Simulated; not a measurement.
The californium ion Cf+, configuration [Rn] 5f10 7p1 (not the ground configuration).

Calculated with a radial shooting solver on a logarithmic mesh with Libxc functionals: scalar-relativistic Kohn-Sham, r2SCAN, spin-polarised, spherical densities, finite nucleus; open shells are filled with parallel spins first (spin-orbit coupling, left out, can overturn this in heavy ions); meta-GGA in the generalised Kohn-Sham scheme; Fermi nuclear charge, rms radius 5.84 fm (estimated from 0.836 A^(1/3) + 0.57 fm).

Energy parts (hartree):
part                       energy
total                 -32916.5717
kinetic                39792.6236
electron-nucleus      -84295.7012
Hartree                12116.5116
exchange-correlation    -530.0057

Orbitals (lengths in bohr, moments of r in powers of bohr; r(max) is where P^2 peaks):
orbital  occ.  eigenvalue (hartree)    r(max)   <1/r>      <r>
1s up       1             -4984.691  0.007210   138.0  0.01240
1s down     1             -4984.691  0.007210   138.0  0.01240
2s up       1             -956.9959   0.04368   32.60  0.05198
2s down     1             -956.9959   0.04368   32.60  0.05198
2p up       3             -776.2900   0.03806   26.21  0.04935
2p down     3             -776.2897   0.03806   26.21  0.04935
3s up       1             -247.2610    0.1241   11.95   0.1342
3s down     1             -247.2337    0.1241   11.95   0.1342
3p up       3             -197.6813    0.1285   10.17   0.1400
3p down     3             -197.6524    0.1285   10.17   0.1400
3d up       5             -158.6312    0.1055   9.353   0.1279
3d down     5             -158.6091    0.1055   9.353   0.1279
4s up       1             -65.79169    0.2757   5.229   0.2888
4s down     1             -65.77923    0.2757   5.228   0.2888
4p up       3             -49.58866    0.2975   4.527   0.3136
4p down     3             -49.58117    0.2975   4.526   0.3136
4d up       5             -34.64248    0.3001   4.083   0.3245
4d down     5             -34.63278    0.3002   4.082   0.3245
4f up       7             -19.36465    0.2581   3.740   0.3157
4f down     7             -19.34258    0.2582   3.740   0.3157
5s up       1             -15.26658    0.5653   2.390   0.5921
5s down     1             -15.19239    0.5644   2.398   0.5907
5p up       3             -10.15180    0.6307   2.043   0.6690
5p down     3             -10.04881    0.6294   2.051   0.6673
5d up       5              -5.09206    0.7043   1.716   0.7747
5d down     5              -4.96889    0.7026   1.721   0.7733
5f up       7              -0.49807    0.8690   1.150    1.168
5f down     3              -0.38499    0.8705   1.127    1.207
6s up       1              -2.45576     1.190   1.018    1.303
6s down     1              -2.35993     1.195   1.005    1.317
6p up       3              -1.24768     1.440  0.7906    1.634
6p down     3              -1.18707     1.453  0.7760    1.658
7p up       1              -0.22987     4.377  0.2469    4.900

The highest occupied level is 7p up at -6.255 eV. Spin moment in Bohr magnetons: 5. The density falls to 0.001 e/bohr^3 at r = 4.73 bohr. Summed over all electrons, <r^2> = 80.83 bohr^2, which gives a Langevin (diamagnetic) susceptibility term of -64 x 10^-6 cm^3/mol. The spin density at the nucleus is -5.5 e/bohr^3 (1s -0.2, 2s -1.3, 3s -26.5, 4s 34.6, 5s -101.1, 6s 88.9).

Timing: the run behind this needed 0.25 s (wall time) on one thread (processor not recorded).
